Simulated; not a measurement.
Nb(NMe)(NH2)3 (CH₉N₄Nb), relaxed as a singlet with RKS PBE0-D4/def2-SVP, starting from the GFN2-xTB geometry. Force threshold 0.02 eV/Å.

In the def2 sets Nb takes a core potential; there is no spin–orbit coupling.

Start:

```csv
atom,x (Å),y (Å),z (Å)
Nb1,-0.4667,-0.1036,-0.4209
N2,0.8302,0.1845,0.7483
C3,1.8676,0.4128,1.6820
H4,1.4574,0.7859,2.6297
H5,2.4153,-0.5173,1.8835
H6,2.5771,1.1560,1.2948
N7,-1.5154,1.5817,-0.4868
H8,-1.3879,2.4611,0.0078
H9,-2.3395,1.6811,-1.0826
N10,-1.5098,-1.6333,0.2970
H11,-2.3116,-2.0210,-0.2030
H12,-1.3923,-2.1730,1.1512
N13,0.4379,-0.5206,-2.1387
H14,-0.0889,-0.7120,-2.9925
H15,1.4266,-0.5823,-2.3697
```

Q: Estimate the energy that the relaxation releases and the steps that it takes.

A: 0.07 eV, in 20 steps; 77 s on 2 threads of AMD EPYC 7R13 on a shared host. The force fell under the threshold at step 15, but the optimiser went on. No frequencies were taken in this run, so the end may be a saddle point.

Q: Does the start keep its bonding and symmetry?

A: By distances, no bond broke or formed. The bond that changes most is Nb1–N2, from 1.77 to 1.75 Å (atoms count from 1). Point group C3 at the start, C3 at the end, both within 0.05 Å.

Q: Predict the relaxed structure.

A: 
Cartesian coordinates in Å:
```
Nb -0.452 -0.100 -0.407
N 0.832 0.184 0.750
C 1.871 0.414 1.685
H 1.549 1.100 2.490
H 2.200 -0.526 2.167
H 2.759 0.865 1.204
N -1.548 1.562 -0.515
H -1.294 2.482 -0.168
H -2.538 1.566 -0.753
N -1.535 -1.637 0.256
H -2.046 -2.268 -0.357
H -1.519 -2.034 1.191
N 0.396 -0.519 -2.162
H -0.043 -0.321 -3.058
H 1.368 -0.767 -2.325
```
Bond lengths: 4 × N–Nb 1.75 to 1.99 Å; 1 × C–N 1.42 Å; 6 × H–N 1.02 Å; 3 × C–H 1.11 Å.
